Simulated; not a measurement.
`NCC[SiH2]F` + H₂Te → `F[SiH2][TeH]` + `CCN`  (ligand exchange at the Si–C bond)

Program: an electronic-structure code. Geometries: PBE0-D4/def2-TZVP. ΔE: electronic, gas phase. CCSD(T)/CBS adds triple-zeta CCSD(T) − MP2 to the extrapolated MP2 energy (def2 sets, frozen cores). Functionals use def2-TZVPP. B3LYP here is the variant with VWN-RPA as its local correlation; programs differ in this. HSE06 is defined as in plane-wave codes. def2 core potentials past Kr. For Te outer-core shells are correlated without core-valence functions, which leaves a few kJ/mol of doubt a bond. One conformer a species, not always the lowest.

| level | ΔE (kcal/mol) | difference from CCSD(T)/CBS |
| --- | --- | --- |
| LDA (SPW92) | -14.2 | 0.6 |
| revPBE-D4 | -15.2 | -0.4 |
| BLYP-D4 | -14.6 | 0.2 |
| r2SCAN-D4 | -15.1 | -0.3 |
| PBE0-D4 | -15.4 | -0.6 |
| B3LYP-D4 | -14.5 | 0.3 |
| r2SCANh-D4 | -15.1 | -0.3 |
| r2SCAN0-D4 | -15.1 | -0.3 |
| HSE06-D4 | -15.5 | -0.7 |
| BHLYP-D4 | -14.6 | 0.2 |
| ωB97X-V | -13.7 | 1.1 |
| ωB97M-V | -13.5 | 1.3 |
| B2PLYP | -14.7 | 0.1 |
| PBE-QIDH | -15.2 | -0.4 |
| PBE | -16.0 | -1.2 |
| revPBE | -16.5 | -1.7 |
| BLYP | -15.2 | -0.4 |
| r2SCAN | -15.3 | -0.5 |
| PBE0 | -15.7 | -0.9 |
| B3LYP | -14.9 | -0.1 |
| r2SCANh | -15.3 | -0.5 |
| r2SCAN0 | -15.3 | -0.5 |
| HSE06 | -15.7 | -0.9 |
| BHLYP | -14.4 | 0.4 |
| CAM-B3LYP | -13.5 | 1.3 |
| LC-ωPBE | -14.0 | 0.8 |
| RPA@PBE/def2-TZVPP | -12.2 | 2.6 |
| MP2/def2-SVP | -13.2 | 1.6 |
| CCSD/def2-SVP | -12.4 | 2.4 |
| CCSD(T)/def2-SVP | -12.4 | 2.4 |
| HF/def2-TZVPP | -14.2 | 0.6 |
| MP2/def2-TZVPP | -14.8 | 0.0 |
| CCSD/def2-TZVPP | -13.1 | 1.7 |
| CCSD(T)/def2-TZVPP | -13.3 | 1.5 |
| HF/def2-QZVPP | -14.2 | 0.6 |
| MP2/def2-QZVPP | -15.7 | -0.9 |
| SCS-MP2/def2-QZVPP | -14.9 | -0.1 |
| HF/CBS(def2) | -14.3 | 0.5 |
| MP2/CBS(def2) | -16.3 | -1.5 |
| CCSD/CBS(def2) | -14.6 | 0.2 |
| CCSD(T)/CBS | -14.8 | 0 |

(1) What do rigid-rotor, harmonic-oscillator terms from PBE0-D4/def2-TZVP frequencies (298.15 K, 1 bar) make of the CCSD(T)/CBS value? (An estimate is asked.)

Largest T1 diagnostic among the species: 0.011.

Answers

(1) The calculation gave: ΔZPE = +2.9 kcal/mol, ΔH = -12.2 kcal/mol, ΔS = 11 J/(mol·K), ΔG = -13.0 kcal/mol.

From BLYP to BHLYP (50 % exact exchange), in def2-TZVPP and without D4, ΔE moves by +0.8 kcal/mol. At CCSD(T), def2-SVP lies +2.4 kcal/mol from the extrapolated value and def2-TZVPP +1.5 kcal/mol.

CCSD(T)/CBS has its own doubt, a few kJ/mol and more with outer-core shells, so smaller differences from it don't rank the levels.

Wall-clock times of runs on species here (3 to 13 atoms): HSE06-D4/def2-TZVPP single point, 0.35 s on 2 threads; CCSD(T)/def2-SVP single point (4 runs), 0.25 to 6 s each on 2 to 4 threads; LC-wPBE/def2-TZVPP single point (2 runs), 1.8 to 2.5 s each on 2 to 4 threads; r2SCAN-D4/def2-TZVPP single point (4 runs), 0.6 to 4.8 s each on 2 to 4 threads; wB97M-V/def2-TZVPP single point (4 runs), 0.95 to 11 s each on 2 to 4 threads; PBE0-D4/def2-TZVP vibrational analysis (4 runs), 1.5 s to 2.9 min each on 2 to 4 threads. The processor was Arm Neoverse V2 (where recorded). Some hosts were shared with other jobs. The program was a development build.
